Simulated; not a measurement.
Reaction (formal exchange of groups at a Ge–I bond): `[F][GeH2][I]` + `FC(F)F` → `[F][GeH2][C](F)(F)F` + HI

Computed with an electronic-structure code on PBE0-D4/def2-TZVP structures; ΔE is electronic, products minus reactants. CBS: MP2 limit from def2 TZ/QZ plus the TZ coupled-cluster correction, frozen cores. This one scheme is used for every species. Elements past krypton have def2 core potentials. For Ge, I outer-core shells are correlated without core-valence functions, which leaves a few kJ/mol of doubt a bond. Scalar relativity is left out up to krypton.

```csv
species,HF/def2-TZVPP energy (Eh)
`[F][GeH2][I]`,-2472.75401
`FC(F)F`,-336.92584
`[F][GeH2][C](F)(F)F`,-2512.38034
HI,-297.24257
```

(1) Work out ΔE.

Largest T1 diagnostic among the species: 0.013.

Answers

(1) ΔE = (-2512.38034) + (-297.24257) − (-2472.75401) − (-336.92584) = 0.05694 Eh = +1.55 eV. CCSD(T)/CBS gives +1.37 eV.

From PBE to PBE0 (25 % exact exchange), in def2-TZVPP and without D4, ΔE moves by +0.09 eV. In def2-TZVPP, CCSD(T) changes the Hartree–Fock value by −0.24 eV (the triples alone add −0.02 eV) and MP2 changes it by −0.13 eV.

Wall times of runs on species here (2 to 8 atoms): PBE0-D4/def2-TZVPP single point (4 runs), 0.35 to 4.8 s each; PBE0-D4/def2-TZVP vibrational analysis (4 runs), 3.6 s to 2.3 min each. They ran on 2 to 4 threads of Arm Neoverse V1 or Arm Neoverse V2 (where recorded). Some hosts were shared, and the program was a development build.
